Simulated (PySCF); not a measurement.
Al2(mu-Cl)2(OH)4 (Al2Cl2H4O4), SMILES [OH][Al]([OH])[Cl].[OH][Al]([OH])[Cl] (of the two monomers; the molecule is their bridged dimer), neutral, multiplicity 1. Atoms are numbered in the order given.

```xyz
12

Al     1.6276     0.0028     0.0000
Al    -1.6276    -0.0028     0.0000
Cl     0.0000     0.0000    -1.6265
O      2.3589    -1.5284     0.0000
H      3.3104    -1.6629     0.0000
O      2.5377     1.4316     0.0000
H      2.2320     2.3413     0.0000
Cl     0.0000     0.0000     1.6265
O     -2.5377    -1.4316     0.0000
H     -2.2320    -2.3413     0.0000
O     -2.3589     1.5284     0.0000
H     -3.3104     1.6629     0.0000
```

Geometry: B3LYP-D3(BJ)/def2-SVP. The isomer is the one that the SMILES or the coordinates give; other isomers of the formula were not compared. One conformer was computed; it need not be the lowest.

All values below come from PBE/def2-TZVP (PySCF).

Gas-phase values at a fixed geometry.

Problem. Estimate the frontier levels, gap, dipole moment. (Estimate from the structure and the level; the computed values follow.)

Solution. 
highest occupied level: -7.16 eV
lowest empty level: -1.23 eV
orbital gap: 5.92 eV
dipole moment: 0.000 e·Å
quadrupole, principal values (traceless, Buckingham form, about the centre of nuclear charge): -3.05, -1.46, 4.50 D·Å
